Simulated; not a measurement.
Pulling on the O5–H6 bond in AlFH4O (SMILES O.[F][AlH2]) (multiplicity 1 held, fragments rigid). Energies count from the point at 0.970 Å.
Geometry at that point (charge 0, multiplicity 1):
```xyz
7

Al     0.4708    -0.5505    -0.0393
H      0.8584    -1.3291     1.2753
H      1.4978    -0.3163    -1.2250
F     -1.1562    -0.6343    -0.4752
O      0.2374     1.3678     0.5377
H     -0.7060     1.5620     0.4252
H      0.7352     2.0061     0.0100
```

Restricted levels (R-, RO-) in cc, def2 and unpolarised 6-31G sets keep to the state of the molecule at rest. U- levels take the lowest unrestricted solution at each point, which mixes spins at long bonds. Active spaces are followed from a long bond inwards. Levels need not reach the same state.

Frozen-core correlation.

Codes used: unnamed code (Gaussian basis) for Hartree–Fock, density functionals and correlated methods. Values without a source in brackets are computed.

Predict the energy at R = 3.103 Å from FIC-MRCISD+Q on CASSCF(4,3)/cc-pV(T+d)Z.

130.1 kcal/mol

What energy at R = 3.103 Å does U-PBE/cc-pV(T+d)Z give?

113.9 kcal/mol

Give the energy at R = 3.103 Å at the level R-B3LYP/cc-pV(T+d)Z.

159.3 kcal/mol

Doubts at one or more of the structures used: a spin-contaminated determinant (U-PBE/cc-pV(T+d)Z); a restricted determinant that unrestricted orbitals would lower (R-B3LYP/cc-pV(T+d)Z); active orbitals that take no part (FIC-MRCISD+Q on CASSCF(4,3)/cc-pV(T+d)Z).

The program is a code for electronic structure.
